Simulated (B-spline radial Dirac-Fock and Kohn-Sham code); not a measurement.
**Characteristic X-ray lines: Lr³⁺**

System: Lr³⁺ in the configuration 1s2 2s2 2p6 3s2 3p6 3d10 4s2 4p6 4d10 4f14 5s2 5p6 5d10 5f12 6s2 6p6 7s2 (an excited configuration).

Level of theory: Dirac-Fock energy differences between relaxed states, corrected for Breit and QED terms; a radial atomic solver. A line energy is the difference of two single-hole energies; the list is a selection of electric-dipole transitions between resolved j subshells. The model has no electron correlation.

```tsv
line	energy (keV)	wavelength (Å)
K-P3	152.941	0.081067
K-P2	152.919	0.081078
K-O3	152.644	0.081224
K-O2	152.527	0.081287
Kβ2'	151.429	0.081876
Kβ2''	150.983	0.082118
Kβ1	147.085	0.084294
Kβ3	145.474	0.085228
Kα1	130.598	0.094936
Kα2	123.853	0.10011
L1-P3	30.077	0.41222
L1-P2	30.055	0.41252
Lγ4	29.780	0.41633
L1-O2	29.663	0.41797
L2-Q1	29.123	0.42572
L2-P1	29.034	0.42704
Lγ6	28.925	0.42864
L2-O1	28.583	0.43377
Lγ3	28.565	0.43403
Lγ2	28.119	0.44093
```

Values without a named source are computed, but for edge energies of neutral atoms, which are taken from tables.
